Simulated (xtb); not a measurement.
xtb input (GFN-FF):

```bash
xtb mol.xyz --gfnff --opt tight --chrg 0 --uhf 1
```
mol.xyz:
```
3

B      0.00000000     0.00000000     0.00000000
O     -0.00000000    -0.00000000    -1.26121028
O      0.00000000     0.00000000     1.26121028
```

Output:

```
           -------------------------------------------------
          |                Calculation Setup                |
           -------------------------------------------------

          ==================== Thresholds ====================
          CN  :   150.00000
          rep :   500.00000
          disp:  2500.00000
          HB1 :   250.00000
          HB2 :   450.00000

          Pauling EN used:
          Z : 5  EN :  2.04
          Z : 8  EN :  3.44
          electric field strengths (au): 0.000

           -------------------------------------------------
          |           Force Field Initialization            |
           -------------------------------------------------

          distances ...
          ----------------------------------------
          generating topology and atomic info file ...
          pair mat ...
          computing topology distances matrix with Floyd-Warshall algo ...
          making topology EEQ charges ...
          #fragments for EEQ constrain: 1
          ----------------------------------------
          generating topology and atomic info file ...
          pair mat ...
          computing topology distances matrix with Floyd-Warshall algo ...
          making topology EEQ charges ...
          #fragments for EEQ constrain: 1
          rings ...
          # BATM   0
          # H in HB   0
          doing iterative Hueckel for 1 subsystem(s) ...

  atom   neighbors  erfCN metchar sp-hybrid imet pi  qest     coordinates
    1  B       2    1.92   0.00         1    0    1   0.561    0.000000    0.000000    0.000000
    2  O       1    0.98   0.00         2    0    1  -0.281   -0.000000   -0.000000   -2.383342
    3  O       1    0.98   0.00         2    0    1  -0.281    0.000000    0.000000    2.383342

          #atoms :   3
          #bonds :   2
          #angl  :   1
          #tors  :   0
          #nmol  :   1
          #optfrag :   1
           -------------------------------------------------
          |                   G F N - F F                   |
          |          A general generic force-field          |
          |                  Version 1.0.3                  |
           -------------------------------------------------
          Number of HB bonds (bound hydrogen)     0
          Number of HB bonds (unbound hydrogen)   0
          Number of XB bonds                      0

 E+G (total)                   0 d,  0 h,  0 min,  0.000 sec
 distance/D3 list               ...        0 min,  0.000 sec (  1.220%)
[...]
     iter. time                 ...        0 min,  0.000 sec
 * total energy  :    -0.4338988 Eh     change       -0.1828150E-06 Eh
   gradient norm :     0.0002465 Eh/α   predicted    -0.2347901E-06 (  28.43%)
   displ. norm   :     0.0004474 α      lambda       -0.7237786E-07
   maximum displ.:     0.0004474 α      in ANC's #1, #2, #3, ...

   *** GEOMETRY OPTIMIZATION CONVERGED AFTER 5 ITERATIONS ***

------------------------------------------------------------------------
 total energy gain   :        -0.0053031 Eh       -3.3278 kcal/mol
 total RMSD          :         0.0845866 a0        0.0448 Å
 total power (kW/mol):        -2.7846649 (step)********** (real)
------------------------------------------------------------------------

 ANCopt (total)                0 d,  0 h,  0 min,  0.001 sec
 optimizer setup                ...        0 min,  0.000 sec ( 11.525%)
 model hessian                  ...        0 min,  0.000 sec (  3.606%)
 ANC generation                 ...        0 min,  0.000 sec (  7.080%)
 coordinate transformation      ...        0 min,  0.000 sec (  2.780%)
 single point calculation       ...        0 min,  0.000 sec ( 18.434%)
 optimization log               ...        0 min,  0.000 sec ( 14.911%)
 hessian update                 ...        0 min,  0.000 sec (  1.632%)
 rational function              ...        0 min,  0.000 sec ( 15.958%)

================
 final structure:
================
3
 xtb: 6.7.1 (edcfbbe)
B           -0.00000000000000       -0.00000000000000        0.00000000000000
O            0.00000000000000        0.00000000000000       -1.20638913231773
O            0.00000000000000       -0.00000000000000        1.20638913231773

 Bond Distances (Angstroems)
 ---------------------------
B1-O2=1.2064         B1-O3=1.2064         O2-B1=1.2064         O3-B1=1.2064
 O  B  Rav=1.2064 sigma=0.0000  Rmin=1.2064  Rmax=1.2064     2

 selected bond angles (degree)
 --------------------
O3-B1-O2=180.00

 selected dihedral angles (degree)
 ---------------------------------

           -------------------------------------------------
          |                Final Singlepoint                |
           -------------------------------------------------
         :::::::::::::::::::::::::::::::::::::::::::::::::::::
         ::                     SUMMARY                     ::
         :::::::::::::::::::::::::::::::::::::::::::::::::::::
         :: total energy              -0.433898794777 Eh    ::
         :: gradient norm              0.000246477258 Eh/a0 ::
         ::.................................................::
         :: bond energy               -0.330322720494 Eh    ::
         :: angle energy               0.000000000000 Eh    ::
         :: torsion energy             0.000000000000 Eh    ::
         :: repulsion energy           0.046194977275 Eh    ::
         :: electrostat energy        -0.149222327238 Eh    ::
         :: dispersion energy         -0.000548724320 Eh    ::
         :: HB energy                  0.000000000000 Eh    ::
         :: XB energy                  0.000000000000 Eh    ::
         :: bonded atm energy          0.000000000000 Eh    ::
         :: external energy            0.000000000000 Eh    ::
         :: add. restraining           0.000000000000 Eh    ::
         :: total charge               0.000000000000 e     ::
         :::::::::::::::::::::::::::::::::::::::::::::::::::::

           -------------------------------------------------
          |                Property Printout                |
           -------------------------------------------------

molecular dipole:
                 x           y           z       tot (Debye)
 q only:       -0.000       0.000       0.000       0.000
           -------------------------------------------------
          |                Geometry Summary                 |
           -------------------------------------------------

      molecular mass/u    :       42.8098379
   center of mass at/Å    :        0.0000000      -0.0000000       0.0000000
  moments of inertia/u·Å² :        0.4577384E-34   0.4657027E+02   0.4657027E+02
rotational constants/cm⁻¹ :        0.3682810E+36   0.3619827E+00   0.3619827E+00

 * 2 selected distances

     #   Z          #   Z                                           value/Å
     1   5 B        2   8 O                                       1.2063892 (max)
     1   5 B        3   8 O                                       1.2063892

 * 1 distinct bonds (by element types)

   Z      Z             #   av. dist./Å        max./Å        min./Å
   5 B    8 O           2     1.2063892     1.2063892     1.2063892

optimized geometry written to: xtbopt.xyz

           -------------------------------------------------
          | TOTAL ENERGY               -0.433898794777 Eh   |
          | GRADIENT NORM               0.000246477258 Eh/α |
           -------------------------------------------------
########################################################################
[WARNING] Runtime exception occurred
-1- gfnff_setup: Could not read topology file.
########################################################################

------------------------------------------------------------------------
------------------------------------------------------------------------
 total:
 SCF:
 ANC optimizer:
Note: The following floating-point exceptions are signalling: IEEE_UNDERFLOW_FLAG IEEE_DENORMAL
normal termination of xtb
```
